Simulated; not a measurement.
Kinetic energies: the exact non-interacting value of the Kohn-Sham orbitals and orbital-free approximations, as 100 (|E| - |E exact|)/|E exact|, negative where the magnitude is too small. Species: Ba [Xe] 6s2; Ga3+ [Ar] 3d10; Ca2+ [Ar]. All-electron calculation, non-relativistic Kohn-Sham, PBE, spin-polarised, spherical densities, point nucleus. Program: a radial shooting solver on a logarithmic mesh with Libxc functionals. Every spin shell is full or empty, so the densities are truly spherical. Functionals are evaluated on that one density, not self-consistently.

functional	Ba	Ga3+	Ca2+
exact (hartree)	7883.04	1921.22	676.033
Thomas-Fermi	-5.15	-6.26	-6.93
TF + vW	+34.90	+42.60	+49.81
TF + vW/9	-0.70	-0.83	-0.63
TF + vW/5	+2.86	+3.51	+4.41
LC94	+0.04	-0.08	+0.10
APBEK	+0.08	+0.01	+0.21
revAPBEK	+0.25	+0.25	+0.53
Perdew 92	-0.69	-0.82	-0.62
LKT	+18.34	+23.12	+28.01

Timing: 3 timed runs behind this needed 0.2 to 0.36 s of wall time each, on one thread (processor not recorded).
